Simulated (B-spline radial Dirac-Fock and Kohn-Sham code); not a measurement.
Level of theory: Dirac-Hartree-Slater photoionisation with all multipoles and Dirac-Fock thresholds; a radial B-spline solver. Kinetic energies are from the vacuum level. Open shells are spread statistically over j, without multiplet splitting. Without correlation, outer binding energies are uncertain by a few eV, most for open f shells.

Q: A free atom or ion in its tabulated ground configuration is ionised with 1740 eV photons and gives these photoelectron lines. Identify it and assign the lines.

```csv
kinetic energy (eV),relative cross section
373.3,39.8
521.2,51.9
541.3,100.0
1387.0,8.0
1438.1,6.7
1441.4,13.0
1510.7,0.49
1511.3,0.72
```

A: Cu⁹⁺, [Ar] 3d2. Binding energies are hν less the kinetic energy: 2s 1366.7 eV, 2p1/2 1218.8 eV, 2p3/2 1198.7 eV, 3s 353.0 eV, 3p1/2 301.9 eV, 3p3/2 298.6 eV, 3d3/2 229.3 eV, 3d5/2 228.7 eV.

Q: A free atom or ion in its tabulated ground configuration is ionised with 6000 eV photons and gives these photoelectron lines. Identify it and assign the lines.

```tsv
kinetic energy (eV)	relative cross section
4891.4	100.0
5025.8	33.9
5040.3	63.3
5737.8	16.6
5782.6	5.1
5784.8	9.6
5845.2	0.074
5845.5	0.11
```

A: Co⁷⁺, [Ar] 3d2. Binding energies are hν less the kinetic energy: 2s 1108.6 eV, 2p1/2 974.2 eV, 2p3/2 959.7 eV, 3s 262.2 eV, 3p1/2 217.4 eV, 3p3/2 215.2 eV, 3d3/2 154.8 eV, 3d5/2 154.5 eV.

Q: A free atom or ion in its tabulated ground configuration is ionised with 603 eV photons and gives these photoelectron lines. Identify it and assign the lines.

| kinetic energy (eV) | relative cross section |
| --- | --- |
| 253.6 | 47.2 |
| 324.5 | 50.7 |
| 326.1 | 100.0 |
| 523.4 | 6.9 |
| 536.1 | 0.86 |
| 536.3 | 1.7 |

A: Cl⁴⁺, [Ne] 3s2 3p1. Binding energies are hν less the kinetic energy: 2s 349.4 eV, 2p1/2 278.5 eV, 2p3/2 276.9 eV, 3s 79.59 eV, 3p1/2 66.85 eV, 3p3/2 66.66 eV.

Q: A free atom or ion in its tabulated ground configuration is ionised with 8810 eV photons and gives these photoelectron lines. Identify it and assign the lines.

```tsv
kinetic energy (eV)	relative cross section
2369.2	25.5
2768.0	38.7
3867.9	82.9
4487.9	78.1
4702.8	100.0
7023.7	8.6
7206.3	11.4
7501.9	21.8
7791.2	16.5
7844.7	21.0
8227.3	3.9
8241.3	4.7
8327.5	2.4
8403.1	2.9
8476.4	5.5
8591.0	3.5
8602.2	4.4
8672.4	0.57
8699.4	0.63
8715.0	1.1
```

A: Cm⁶⁺, [Rn] 5f4. Binding energies are hν less the kinetic energy: 3s 6440.8 eV, 3p1/2 6042.0 eV, 3p3/2 4942.1 eV, 3d3/2 4322.1 eV, 3d5/2 4107.2 eV, 4s 1786.3 eV, 4p1/2 1603.7 eV, 4p3/2 1308.1 eV, 4d3/2 1018.8 eV, 4d5/2 965.3 eV, 4f5/2 582.7 eV, 4f7/2 568.7 eV, 5s 482.5 eV, 5p1/2 406.9 eV, 5p3/2 333.6 eV, 5d3/2 219.0 eV, 5d5/2 207.8 eV, 6s 137.6 eV, 6p1/2 110.6 eV, 6p3/2 94.96 eV.

Values without a named source are computed, but for edge energies of neutral atoms, which are taken from tables.

Time and hardware: of two of the runs behind this, the shorter took 3.1 s of wall time and the longer 11 s, on one thread of Arm Neoverse N1. The hosts were shared with other jobs.
